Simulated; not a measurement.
Reactions of CH6BFOSi, SMILES `B[SiH2]C(O)F`.

Isolated molecules relaxed with PBE0-D4/def2-TZVP; ΔE leaves out vibrations. CCSD(T)/CBS is the MP2 limit (def2-TZVPP, def2-QZVPP) plus CCSD(T) − MP2 in def2-TZVPP, frozen cores. This one scheme is used for every species. Each species was taken in one conformer, which may not be the lowest.

Q: Order these by ΔE at CCSD(T)/CBS, lowest first. (Estimate.)
A. `B[SiH2]C(O)F` + NH₃ → `N[SiH2]C(O)F` + BH₃
B. `B[SiH2]C(O)F` + `C[SiH2]N` → `BN[SiH2]C` + `OC(F)[SiH3]`
C. `B[SiH2]C(O)F` + `FBO[SiH2][SiH3]` → `OC(F)[SiH2][SiH3]` + `B[SiH2]OBF`
D. `B[SiH2]C(O)F` + NH₃ → `B[SiH2]C(N)O` + H–F
E. `B[SiH2]C(O)F` → `FBOC[SiH3]`
F. `B[SiH2]C(O)F` → `OBC(F)[SiH3]`
G. `B[SiH2]C(O)F` + `O=C=N[SiH3]` → `BN=C=O` + `OC(F)[SiH2][SiH3]`
H. `B[SiH2]C(O)F` + `O[SiH2]F` → `B[SiH2]O[SiH2]F` + `OCF`

A: E (-3.89 eV), F (-2.37 eV), B (-1.69 eV), H (-1.34 eV), A (-0.73 eV), G (-0.47 eV), C (0.00 eV), D (+0.14 eV).

Largest T1 diagnostic: 0.017, for `BN=C=O`.

Wall-clock times of runs on species here: CCSD(T)/def2-TZVPP single point (19 runs), 0.25 s to 3.7 min each. They ran on 2 to 4 threads of various AMD EPYC and Arm Neoverse processors (where recorded), plus one NVIDIA H100 GPU for one of the runs. Some shared hosts and GPUs; development build.
